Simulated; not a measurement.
```yaml
crystal:
  periodic: [false, false, false]
  atoms:
    - {symbol: Li, position_ang: [0.978180, 1.631845, 0.080499]}
    - {symbol: Li, position_ang: [-1.904147, 0.026915, 0.041013]}
    - {symbol: Li, position_ang: [0.925090, -1.657789, -0.121672]}
    - {symbol: Cl, position_ang: [2.375737, -0.033577, -0.058424]}
    - {symbol: Cl, position_ang: [-1.155164, 2.070555, 0.134513]}
    - {symbol: Cl, position_ang: [-1.219706, -2.037948, -0.075930]}
basis:
  gaussian: {orbitals: cc-pVDZ, final_grid: {core_spheres: 1, valence_spheres: 1, degree: 1}}
total_charge: 1
magnetization: {spin_polarized: true, initial_magnetization: 1}
hamiltonian: {xc: {name: PBE}}
accuracy: high
scf: {omitted_lower_state_checks: [starts]}
output: {forces: true}
```

```sh
$ dft run in.yaml --threads 4 --pin off --events-out ev --progress --plain --max-ram 3916MiB
```

It prints (some lines left out):

```
Functional definition: PBE
2180 factors; integrals over basis functions are off by at most 3.7e-9 eV
mean field evaluation 1: about -38159.7054 eV, gradient 2.9e1 eV
mean field evaluation 2: about -38150.8459 eV, gradient 4.4e1 eV
mean field evaluation 4: about -38160.8512 eV, gradient 1.9e1 eV
mean field evaluation 8: about -38163.7548 eV, gradient 9.1e0 eV
mean field evaluation 16: about -38207.0754 eV, gradient 2.8e1 eV
mean field evaluation 32: about -38303.8700 eV, gradient 1.7e0 eV
mean field -38303.95152871 eV, -1407.6442553293 hartree, gradient 9.2e-8 eV, S^2 1.749103; 0 other end points of the search recorded, 0 dependent functions left out
reference -38303.95153052 eV, -1407.6442553957 hartree; 30, 29 occupied and 66, 67 virtual orbitals, 2180 factors
Total energy: -38303.95153052 eV, -1407.6442553957 hartree
Atom 0 at     0.978180     1.631845     0.080499 Å, force    13.195392    20.781830     1.045344 eV/Å
Atom 1 at    -1.904147     0.026915     0.041013 Å, force    13.534773    -0.205052    -0.260463 eV/Å
Atom 2 at     0.925090    -1.657789    -0.121672 Å, force    12.618365   -21.561657    -1.612901 eV/Å
Atom 3 at     2.375737    -0.033577    -0.058424 Å, force   -18.786347     0.504354     0.432757 eV/Å
Atom 4 at    -1.155164     2.070555     0.134513 Å, force    -9.984508    17.169368     1.042363 eV/Å
Atom 5 at    -1.219706    -2.037948    -0.075930 Å, force   -10.577675   -16.688843    -0.647101 eV/Å
Dipole moment:    -0.332643     0.006553     0.010043 e Å
Checks for a lower state left out: starts
```

In this input the integration grid is far too coarse. The run converged. The result belongs to that input, not to the species as meant.

The charge 1 doublet is spin-contaminated (final ⟨S²⟩ up to 1.75, 0.75 for a pure state).

Timing: the run behind this (6 atoms in its input) took 2.8 s of wall time on 4 threads of Arm Neoverse V2. The host was shared, so the time is rough. The program was a development build.
